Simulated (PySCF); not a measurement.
PySCF input (MN15/def2-TZVPD):

```python
from pyscf import gto, scf, dft

mol = gto.M(
    atom='''
    N    -0.00000000   -0.00000000   -0.90472069
    P     0.00000000    0.00000000    0.55016401
    H    -0.00000000   -0.00000000   -1.91941528
    ''',
    basis='def2-tzvpd',
    charge=1,
    spin=0,
    verbose=4,
)

mf = dft.RKS(mol, xc='mn15').density_fit(auxbasis='def2-universal-jkfit')
mf.grids.level = 4
mf.conv_tol = 1e-9
mf.max_cycle = 100
mf.max_memory = 1500
mf.kernel()
if not mf.converged:
    mf = mf.newton()
    mf.kernel(mf.make_rdm1())
mf.analyze()
```

End of the output:

```
Extra cycle  E= -396.237355568842  delta_E= 2.79e-12  |g|= 4.5e-06  |ddm|= 4.13e-06
converged SCF energy = -396.237355568842
**** SCF Summaries ****
Total Energy =                        -396.237355568841735
Nuclear Repulsion Energy =              45.055843270553062
One-electron Energy =                 -629.090153200934310
Two-electron Energy =                  187.796954361539491
Two-electron Coulomb Energy =          217.827631544981841
DFT Exchange-Correlation Energy =      -30.030677183442343
HOMO-LUMO gap [eV] =                     9.422898803092032
**** MO energy ****
MO #1   energy= -76.4676144101354  occ= 2
MO #2   energy= -14.4258487523112  occ= 2
MO #3   energy= -6.73375155335364  occ= 2
MO #4   energy= -5.09243291281596  occ= 2
MO #5   energy= -5.09243291281596  occ= 2
MO #6   energy= -5.08340090910694  occ= 2
MO #7   energy= -1.21919013611218  occ= 2
MO #8   energy= -0.938795410303904 occ= 2
MO #9   energy= -0.729935504846292 occ= 2
MO #10  energy= -0.677386835673823 occ= 2
MO #11  energy= -0.677386835673806 occ= 2
MO #12  energy= -0.331101688854518 occ= 0
MO #13  energy= -0.331101688854494 occ= 0
MO #14  energy= -0.16955193204678  occ= 0
MO #15  energy= -0.0970885667419309 occ= 0
MO #16  energy= -0.0806278885884262 occ= 0
MO #17  energy= -0.0533104689068923 occ= 0
MO #18  energy= -0.0533104681169614 occ= 0
MO #19  energy= -0.0108779930523516 occ= 0
MO #20  energy= 0.0020766239002986 occ= 0
MO #21  energy= 0.0020766239003441 occ= 0
MO #22  energy= 0.0289498584408847 occ= 0
MO #23  energy= 0.0289498584408939 occ= 0
MO #24  energy= 0.100466360446103  occ= 0
MO #25  energy= 0.101779473833321  occ= 0
MO #26  energy= 0.101779473833345  occ= 0
MO #27  energy= 0.144633421159824  occ= 0
MO #28  energy= 0.18845740077714   occ= 0
MO #29  energy= 0.188457403264293  occ= 0
MO #30  energy= 0.205634447215751  occ= 0
MO #31  energy= 0.225118098720487  occ= 0
MO #32  energy= 0.225118176805487  occ= 0
MO #33  energy= 0.235248986748367  occ= 0
MO #34  energy= 0.235248986748387  occ= 0
MO #35  energy= 0.23646909659361   occ= 0
MO #36  energy= 0.35906762802809   occ= 0
MO #37  energy= 0.402640687677924  occ= 0
MO #38  energy= 0.402640687677944  occ= 0
MO #39  energy= 0.508966811736781  occ= 0
MO #40  energy= 0.508966811736846  occ= 0
MO #41  energy= 0.548614709184626  occ= 0
MO #42  energy= 0.655877742725711  occ= 0
MO #43  energy= 0.728404381911247  occ= 0
MO #44  energy= 0.805963370260521  occ= 0
MO #45  energy= 0.933474265200652  occ= 0
MO #46  energy= 0.933474265200701  occ= 0
MO #47  energy= 0.970589118112638  occ= 0
MO #48  energy= 0.97058925789338   occ= 0
MO #49  energy= 1.04135784762975   occ= 0
MO #50  energy= 1.04135784762977   occ= 0
MO #51  energy= 1.05542640752674   occ= 0
MO #52  energy= 1.0554278356051    occ= 0
MO #53  energy= 1.0574021673585    occ= 0
MO #54  energy= 1.12103459869815   occ= 0
MO #55  energy= 1.12103459869817   occ= 0
MO #56  energy= 1.25580909624595   occ= 0
MO #57  energy= 1.25580914671621   occ= 0
MO #58  energy= 1.40510341145883   occ= 0
MO #59  energy= 1.40510341145886   occ= 0
MO #60  energy= 1.47650817228186   occ= 0
MO #61  energy= 1.47650817228187   occ= 0
MO #62  energy= 1.49875489394029   occ= 0
MO #63  energy= 1.6390516332306    occ= 0
MO #64  energy= 1.80549634546887   occ= 0
MO #65  energy= 2.03437674383126   occ= 0
MO #66  energy= 2.03437674383134   occ= 0
MO #67  energy= 2.11175763844539   occ= 0
MO #68  energy= 2.25015767081926   occ= 0
MO #69  energy= 2.25015767081927   occ= 0
MO #70  energy= 2.54380534233517   occ= 0
MO #71  energy= 2.79516016733391   occ= 0
MO #72  energy= 3.51527795553187   occ= 0
MO #73  energy= 3.51527795553189   occ= 0
MO #74  energy= 3.58689199611653   occ= 0
MO #75  energy= 3.63569827146357   occ= 0
MO #76  energy= 3.63569870503005   occ= 0
MO #77  energy= 4.09481734638593   occ= 0
MO #78  energy= 4.09481734638595   occ= 0
MO #79  energy= 4.24054146959148   occ= 0
MO #80  energy= 4.24054380604971   occ= 0
MO #81  energy= 4.4377786308669    occ= 0
MO #82  energy= 4.43777863086693   occ= 0
MO #83  energy= 4.60013522385778   occ= 0
MO #84  energy= 5.45320489111469   occ= 0
MO #85  energy= 6.718855811722     occ= 0
MO #86  energy= 6.71885581172205   occ= 0
MO #87  energy= 7.35945514726662   occ= 0
MO #88  energy= 14.792789706366    occ= 0
MO #89  energy= 30.5139705078873   occ= 0
 ** Mulliken pop on meta-lowdin orthogonal AOs  **
 ** Mulliken pop  **
pop of  0 N 1s            1.99980
pop of  0 N 2s            1.32507
pop of  0 N 3s            0.00337
pop of  0 N 4s            0.00215
pop of  0 N 5s            0.00015
pop of  0 N 6s            0.00037
pop of  0 N 2px           1.32512
pop of  0 N 2py           1.32512
pop of  0 N 2pz           1.35122
pop of  0 N 3px           0.00037
pop of  0 N 3py           0.00037
pop of  0 N 3pz           0.00261
pop of  0 N 4px           0.00041
pop of  0 N 4py           0.00041
pop of  0 N 4pz           0.00317
pop of  0 N 3dxy          0.00000
pop of  0 N 3dyz          0.00346
pop of  0 N 3dz^2         0.00774
pop of  0 N 3dxz          0.00346
pop of  0 N 3dx2-y2       0.00000
pop of  0 N 4dxy          0.00000
pop of  0 N 4dyz          0.00008
pop of  0 N 4dz^2         0.00071
pop of  0 N 4dxz          0.00008
pop of  0 N 4dx2-y2       0.00000
pop of  0 N 5dxy          0.00000
pop of  0 N 5dyz          0.00135
pop of  0 N 5dz^2         0.00077
pop of  0 N 5dxz          0.00135
pop of  0 N 5dx2-y2       0.00000
pop of  0 N 4f-3          0.00000
pop of  0 N 4f-2          0.00000
pop of  0 N 4f-1          0.00135
pop of  0 N 4f+0          0.00303
pop of  0 N 4f+1          0.00135
pop of  0 N 4f+2          0.00000
pop of  0 N 4f+3          0.00000
pop of  1 P 1s            1.99990
pop of  1 P 2s            1.99507
pop of  1 P 3s            1.74406
pop of  1 P 4s            0.00757
pop of  1 P 5s            0.00251
pop of  1 P 6s            0.00080
pop of  1 P 2px           1.99967
pop of  1 P 2py           1.99967
pop of  1 P 2pz           1.99974
pop of  1 P 3px           0.63978
pop of  1 P 3py           0.63978
pop of  1 P 3pz           0.86628
pop of  1 P 4px           0.00899
pop of  1 P 4py           0.00899
pop of  1 P 4pz           0.01386
pop of  1 P 5px           0.00088
pop of  1 P 5py           0.00088
pop of  1 P 5pz           0.00503
pop of  1 P 6px           0.00005
pop of  1 P 6py           0.00005
pop of  1 P 6pz           0.00111
pop of  1 P 3dxy          0.00000
pop of  1 P 3dyz          0.01716
pop of  1 P 3dz^2         0.00822
pop of  1 P 3dxz          0.01716
pop of  1 P 3dx2-y2       0.00000
pop of  1 P 4dxy          0.00000
pop of  1 P 4dyz          0.00079
pop of  1 P 4dz^2         0.00077
pop of  1 P 4dxz          0.00079
pop of  1 P 4dx2-y2       0.00000
pop of  1 P 5dxy          0.00000
pop of  1 P 5dyz          0.00019
pop of  1 P 5dz^2         0.00178
pop of  1 P 5dxz          0.00019
pop of  1 P 5dx2-y2       0.00000
pop of  1 P 4f-3          0.00000
pop of  1 P 4f-2          0.00000
pop of  1 P 4f-1          0.00011
pop of  1 P 4f+0          0.00027
pop of  1 P 4f+1          0.00011
pop of  1 P 4f+2          0.00000
pop of  1 P 4f+3          0.00000
pop of  2 H 1s            0.63564
pop of  2 H 2s            0.00809
pop of  2 H 3s            0.00646
pop of  2 H 2px           0.00003
pop of  2 H 2py           0.00003
pop of  2 H 2pz           0.00106
pop of  2 H 3px           0.00021
pop of  2 H 3py           0.00021
pop of  2 H 3pz           0.00161
 ** Mulliken atomic charges  **
charge of    0N =     -0.36445
charge of    1P =      1.01779
charge of    2H =      0.34666

WARN: System has nonzero charge 1; the dipole moment is origin-dependent.
Location of origin: [0. 0. 0.]

Dipole moment(X, Y, Z, Debye): -0.00000,  0.00000, -0.08608
```
